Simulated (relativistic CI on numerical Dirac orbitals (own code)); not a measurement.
Radial Dirac CI calculation of Am5+: levels, rates and radial parameters.

Command:

```sh
python run_levels.py task.json out
```

Input:

```
atom Am  Z=95  charge=5  electrons=90
nucleus A=243  rms_radius_fm=5.9048
hamiltonian dirac-coulomb  breit=on  qed=on  c_scale=1
orbitals kli  potential=per-configuration
slater_scale 0.85
correlation p86
mixing on
configurations
  [Rn] 5f4
  [Rn] 5f2 6d2
  [Rn] 5f3 6d
  [Xe] 4f14 5d10 5f6 6s2 6p4
  [Xe] 4f14 5d10 5f5 6s2 6p5
  [Xe] 4f14 5d10 5f4 6s2 6p5 6d
  [Rn] 5f3 7s
  [Rn] 5f3 5g
  [Rn] 5f3 7p
  [Xe] 4f14 5d10 5f4 6s2 6p5 6f
  [Xe] 4f14 5d10 5f4 6s2 6p5 7s
  [Rn] 5f3 7d
  [Rn] 5f3 8s
  [Rn] 5f2 6d 6f
  [Xe] 4f14 5d10 5f5 6s 6p6
  [Xe] 4f14 5d10 5f6 6s 6p5
  [Rn] 5f2 7s2
  [Rn] 5f3 8d
  [Rn] 5f2 7p2
end
```

Hardware: one thread of Neoverse-V2, on a shared host. Rates were computed among at most 60 levels.

Task: How large is the problem, and how long does it take?

Result: 27945 determinants at the lowest M give 27945 levels; 177 SCF iterations in all; about 200 s of CPU and 2.2 GiB at the peak.
